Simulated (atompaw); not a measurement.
# Scattering properties, PAW (atompaw) potential for thorium (Th)

- Element: Th (Z = 90)
- Generator: atompaw 4.2.0.5
- Type: PAW
- Functional: LDA (PW92)
- Relativity: scalar-relativistic
- Frozen core: [Xe] 4f14
- Valence charge: 22
- Reference configuration: 5d10 5f0 6s2 6p6 6d2 7s2 7p0
- Partial waves: 6s (bound): rc 2.50 bohr; 7s (bound): rc 3.00 bohr; 6p (bound): rc 2.10 bohr; 7p (bound, empty): rc 3.00 bohr; 5d (bound): rc 1.70 bohr; 6d (bound): rc 1.90 bohr; 5f (bound, empty): rc 3.00 bohr; 5f channel at 1.3 Ry: rc 1.45 bohr
- Local potential: bessel scheme, radius 2.05 bohr
- Core correction: smooth core density matched at 2.80 bohr
- Augmentation charge: sinc compensation charge, radius 2.35 bohr; PAW radius 3.00 bohr; waves and projectors: custom rrkj vanderbiltortho

The phase is arctan(r·u′/u) with u = r·R(r), unwrapped; energies in Ry, scanned from -9 to 5 Ry. A pole is an energy at which the radial function vanishes at the test radius. The pseudo phase is shifted by a multiple of π to meet the all-electron one at the reference energy, and phase errors are pseudo minus all-electron; the curves can meet again beyond the range given. Levels narrower than the energy grid can be missing from the lists of poles.

**Question.** For each channel, where are the poles, and over which energies does the pseudopotential scatter like the atom?

**Answer.**

| channel | radius (bohr) | reference energy (Ry) | poles, all-electron | poles, pseudo | unbroken range about the reference energy with phases within 0.05 rad | phase error 1 Ry above the reference energy (rad) |
| --- | --- | --- | --- | --- | --- | --- |
| s | 3.02 | -0.34 | -3.32, 2.62 | -3.32, 1.59 | below 0.3 | -0.064 |
| p | 3.02 | -0.10 | -1.45, 4.39 | -1.45, 2.74 | below 0.8 | -0.083 |
| d | 3.02 | -0.24 | 0.86 | 0.87 | below 2.9 | +0.001 |
| f | 3.02 | -0.29 | -0.15, 3.96 | -0.14, 4.29 | below 4.9 | +0.001 |

Phases in the p channel:

| E (Ry) | all-electron | pseudo |
| --- | --- | --- |
| -9.00 | 1.454 | 1.452 |
| -8.52 | 1.450 | 1.448 |
| -8.04 | 1.446 | 1.444 |
| -7.56 | 1.442 | 1.439 |
| -7.08 | 1.437 | 1.434 |
| -6.60 | 1.431 | 1.428 |
| -6.12 | 1.424 | 1.421 |
| -5.64 | 1.416 | 1.413 |
| -5.16 | 1.407 | 1.403 |
| -4.68 | 1.395 | 1.392 |
| -4.20 | 1.381 | 1.377 |
| -3.72 | 1.361 | 1.357 |
| -3.24 | 1.330 | 1.326 |
| -2.76 | 1.275 | 1.270 |
| -2.28 | 1.108 | 1.101 |
| -1.80 | -1.015 | -1.016 |
| -1.32 | -1.624 | -1.625 |
| -0.84 | -1.736 | -1.737 |
| -0.36 | -1.816 | -1.817 |
| 0.12 | -1.919 | -1.919 |
| 0.60 | -2.111 | -2.126 |
| 1.08 | -2.644 | -2.850 |
| 1.56 | -3.782 | -4.141 |
| 2.04 | -4.310 | -4.522 |
| 2.52 | -4.495 | -4.667 |
| 3.00 | -4.587 | -4.758 |
| 3.48 | -4.643 | -4.838 |
| 3.96 | -4.683 | -4.932 |
| 4.44 | -4.716 | -5.077 |
| 4.92 | -4.744 | -5.385 |

The atompaw run behind this took 14 s on one thread (processor not recorded).
